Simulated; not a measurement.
Reaction (substitution at a C–O bond): `C[O][Al]([OH])[Cl]` + NH₃ → CH₃NH₂ + `[OH][Al]([OH])[Cl]`

Program: an electronic-structure code. Geometries: PBE0-D4/def2-TZVP. ΔE: electronic, gas phase. CCSD(T)/CBS adds triple-zeta CCSD(T) − MP2 to the extrapolated MP2 energy (def2 sets, frozen cores). This one scheme is used for every species. DFT in def2-TZVPP. HSE06 is defined as in plane-wave codes. Each species was taken in one conformer, which may not be the lowest.

`C[O][Al]([OH])[Cl]`:

Z-matrix (Å, degrees):
```
C
O 1 1.399
H 1 1.094 2 109.8
H 1 1.096 2 112.5 3 120.6
H 1 1.094 2 109.8 3 -118.7
Al 2 1.667 1 135.7 3 -120.3
Cl 6 2.092 2 120.2 1 -0.1
O 6 1.681 2 118.8 1 179.9
H 8 0.956 6 122.4 2 -179.9
```

NH₃:

```xyz
4

N     0.255   -0.010    0.119
H    -0.459   -0.394    0.726
H    -0.020    0.939   -0.100
H     0.224   -0.536   -0.746
```

CH₃NH₂:

Z-matrix (Å, degrees):
```
C
N 1 1.453
H 1 1.092 2 109.4
H 1 1.100 2 115.4 3 -121.6
H 1 1.092 2 109.4 3 116.8
H 2 1.012 1 110.6 3 62.6
H 2 1.012 1 110.6 3 -179.3
```

`[OH][Al]([OH])[Cl]`:

```xyz
6

O     0.925   -0.703    1.156
Al   -0.007    0.083    0.000
O    -0.782   -0.848   -1.164
Cl   -0.200    2.166    0.011
H     1.391   -0.234    1.846
H    -1.327   -0.465   -1.849
```

(1) Is it downhill or uphill in electronic energy at CCSD(T)/CBS, and by how much? (Estimate.)

(2) What do these levels give: PBE0-D4, ωB97X-V, ωB97M-V, r2SCAN, r2SCAN0, HSE06, CAM-B3LYP, LC-ωPBE, HF/def2-TZVPP, SCS-MP2/def2-TZVPP, CCSD/def2-TZVPP, HF/CBS(def2)? (Estimate.)

Largest T1 diagnostic among the species: 0.011.

Answers

(1) The program gave: Downhill: ΔE = -4.2 kcal/mol.

(2) Computed: PBE0-D4 -4.1, ωB97X-V -3.7, ωB97M-V -3.9, r2SCAN -3.8, r2SCAN0 -4.1, HSE06 -4.5, CAM-B3LYP -3.7, LC-ωPBE -4.5, HF/def2-TZVPP -3.3, SCS-MP2/def2-TZVPP -4.0, CCSD/def2-TZVPP -4.0, HF/CBS(def2) -3.2 kcal/mol.

At CCSD(T), def2-SVP lies +1.1 kcal/mol from the extrapolated value and def2-TZVPP +0.2 kcal/mol. Leaving LDA and LC-ωPBE aside and taking each functional with its dispersion term where it has one, the values, not all of them listed here, spread over 1.7 kcal/mol, from PBE-QIDH to BLYP-D4.

Wall-clock times of runs on species here (4 to 9 atoms): BLYP-D4/def2-TZVPP single point (4 runs), 0.46 to 1.8 s each; LC-wPBE/def2-TZVPP single point (3 runs), 0.75 to 2.9 s each; wB97M-V/def2-TZVPP single point (4 runs), 1.9 to 8 s each; PBE0-D4/def2-TZVP vibrational analysis (4 runs), 7.5 to 94 s each. They ran on 2 to 4 threads of AMD EPYC 7R13 or Intel Xeon at 2.6 GHz (where recorded). Some hosts were shared with other jobs. The program was a development build.
